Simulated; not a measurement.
All-electron atom: the boron ion B+ in 1s1.5 2s2 3s0.5 (fractional occupations, a model configuration). Method: non-relativistic Kohn-Sham, MS2 meta-GGA, spin-unpolarised, spherical densities, point nucleus; meta-GGA in the generalised Kohn-Sham scheme; computed with a radial shooting solver on a logarithmic mesh with Libxc functionals.

Normalised radial functions P(r) = r R(r), r in bohr:

```
   r/bohr * 1s, o 2s (the largest magnitude, 1.59, reaches the edge; | marks zero, & curves that meet)
  0.01803                             | o   *
  0.02274                             | o    *
  0.02868                             | o      *
  0.03646                             |  o       *
  0.04598                             |  o         *
  0.05799                             |   o           *
  0.07313                             |    o            *
  0.09223                             |    o               *
   0.1172                             |     o                 *
   0.1479                             |     o                   *
   0.1865                             |     o                    *
   0.2352                             |     o                    *
   0.2966                             |   o                    *
    0.377                             | o                   *
   0.4754                            o|                *
   0.5996                        o    |           *
   0.7562                    o        |      *
   0.9613                 o           |   *
    1.212               o             | *
    1.529               o             |*
    1.928                  o          *
    2.431                     o       *
    3.091                         o   *
    3.898                           o *
    4.916                            o*
      6.2                             &
    7.819                             &
    9.939                             &
    12.53                             &
    15.81                             &
```

1s: eigenvalue -221.84 eV, 0 radial nodes, <r> = 0.317 bohr, 90 % of the charge inside 0.566 bohr. 2s: eigenvalue -25.493 eV, 1 radial node at r = 0.440 bohr, <r> = 1.60 bohr, 90 % of the charge inside 2.48 bohr.

Time and hardware: the run behind this took 0.05 s on one thread (processor not recorded).
